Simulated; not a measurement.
`Cl[SiH2]C[SiH2]Cl` + `CN([SiH2]F)[SiH2]F` → `CN([SiH2]F)[SiH2]Cl` + `F[SiH2]C[SiH2]Cl`  (redistribution)

Calculated with an electronic-structure code (gas phase, PBE0-D4/def2-TZVP geometries, no zero-point term in ΔE). CBS: MP2 limit from def2 TZ/QZ plus the TZ coupled-cluster correction, frozen cores. DFT in def2-TZVPP. B3LYP here is the variant with VWN-RPA as its local correlation; programs differ in this. One conformer a species, not always the lowest.

`Cl[SiH2]C[SiH2]Cl`:

```xyz
11

Cl   -2.537    1.479   -1.580
Si   -0.727    1.285   -0.620
C    -0.464   -0.490   -0.126
Si    1.147   -0.839    0.737
Cl    1.266   -2.840    1.206
H    -0.757    2.168    0.570
H     0.327    1.738   -1.558
H    -1.285   -0.794    0.531
H    -0.517   -1.112   -1.027
H     1.248   -0.077    2.004
H     2.299   -0.517   -0.138
```

`CN([SiH2]F)[SiH2]F`:

Cartesian coordinates in Å:
```
C -0.224 1.411 -0.498
N 0.039 0.029 -0.077
Si 1.340 -0.233 1.006
F 1.025 0.339 2.466
Si -1.066 -1.178 -0.584
F -2.480 -1.038 0.152
H -0.690 1.428 -1.488
H 0.709 1.977 -0.565
H -0.887 1.930 0.199
H 1.572 -1.687 1.130
H 2.523 0.522 0.532
H -1.351 -0.997 -2.026
H -0.510 -2.504 -0.248
```

`CN([SiH2]F)[SiH2]Cl`:

Z-matrix (Å, degrees):
```
C
N 1 1.468
H 1 1.094 2 111.6
H 1 1.093 2 110.9 3 -121.1
H 1 1.093 2 110.5 3 120.0
Si 2 1.711 1 118.9 3 -106.4
Si 2 1.717 1 117.2 3 71.8
F 6 1.601 2 111.9 1 77.7
H 6 1.477 2 108.8 1 -163.8
H 6 1.480 2 109.3 1 -38.7
Cl 7 2.061 2 110.8 1 68.1
H 7 1.477 2 108.7 1 -172.7
H 7 1.481 2 110.7 1 -48.5
```

`F[SiH2]C[SiH2]Cl`:

Cartesian coordinates in Å:
```
F 0.907 -2.740 -0.584
Si 0.956 -1.318 0.151
C -0.427 -0.257 -0.488
Si -0.557 1.446 0.249
Cl -2.146 2.447 -0.593
H 2.276 -0.710 -0.143
H 0.814 -1.563 1.607
H -1.375 -0.777 -0.310
H -0.311 -0.150 -1.573
H 0.663 2.241 -0.024
H -0.799 1.379 1.709
```

```tsv
level	ΔE (kJ/mol)	difference from CCSD(T)/CBS
PBE-D4	5.9	0.0
r2SCAN-D4	5.8	-0.1
ωB97X-V	5.7	-0.2
PBE	6.6	0.7
PBE0	6.5	0.6
B3LYP	6.4	0.5
HF/def2-TZVPP	6.0	0.1
MP2/def2-TZVPP	6.1	0.2
SCS-MP2/def2-TZVPP	6.1	0.2
CCSD/def2-TZVPP	6.4	0.5
CCSD(T)/def2-TZVPP	6.5	0.6
HF/def2-QZVPP	6.0	0.1
MP2/def2-QZVPP	5.8	-0.1
HF/CBS(def2)	6.0	0.1
MP2/CBS(def2)	5.5	-0.4
CCSD/CBS(def2)	5.8	-0.1
CCSD(T)/CBS	5.9	0
```

Largest T1 diagnostic among the species: 0.012.

CCSD(T)/CBS has its own doubt, a few kJ/mol and more with outer-core shells, so smaller differences from it don't rank the levels.

Wall-clock times of runs on species here (11 to 13 atoms): PBE-D4/def2-TZVPP single point (4 runs), 2.5 to 13 s each on 2 to 4 threads, plus one NVIDIA H100 GPU for 2 of the runs; r2SCAN-D4/def2-TZVPP single point (4 runs), 4.7 to 14 s each on 2 to 4 threads, plus one NVIDIA H100 GPU for 2 of the runs; CCSD(T)/def2-TZVPP single point (4 runs), 7 s to 2.6 min each on 2 to 4 threads, plus one NVIDIA H100 GPU for 3 of the runs; PBE0-D4/def2-TZVP vibrational analysis (2 runs), 90 s to 2.2 min each on 2 to 4 threads, plus one NVIDIA H100 GPU for one of the runs. They ran on AMD EPYC 7R13 or Arm Neoverse V2 (where recorded). Some hosts and some GPUs were shared, so the times are rough. The program was a development build.
